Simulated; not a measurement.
Reaction (formal exchange of groups at a B–C bond): `BC(C)F` + `CCS[SiH2]C` → `BS[SiH2]C` + `CCC(C)F`

Calculated with an electronic-structure code (gas phase, PBE0-D4/def2-TZVP geometries, no zero-point term in ΔE). CBS: MP2 limit from def2 TZ/QZ plus the TZ coupled-cluster correction, frozen cores. Functionals use def2-TZVPP. Each species was taken in one conformer, which may not be the lowest.

| species | PBE0-D4 energy (Eh) |
| --- | --- |
| `BC(C)F` | -204.33484 |
| `CCS[SiH2]C` | -807.72413 |
| `BS[SiH2]C` | -754.59580 |
| `CCC(C)F` | -257.51224 |

Work out ΔE.

ΔE = (-754.59580) + (-257.51224) − (-204.33484) − (-807.72413) = -0.04907 Eh = -30.8 kcal/mol. CCSD(T)/CBS gives -31.2 kcal/mol.

Largest T1 diagnostic among the species: 0.013.

In def2-TZVPP, CCSD(T) changes the Hartree–Fock value by −1.9 kcal/mol (the triples alone add −0.4 kcal/mol) and MP2 changes it by −2.1 kcal/mol.

Wall times of runs on species here: CCSD(T)/def2-TZVPP single point (4 runs), 4.6 s to 5.3 min each. They ran on 2 to 4 threads of various AMD EPYC, Arm Neoverse and Intel Xeon processors (where recorded), plus one NVIDIA H100 GPU for one of the runs. Some shared hosts and GPUs; development build.
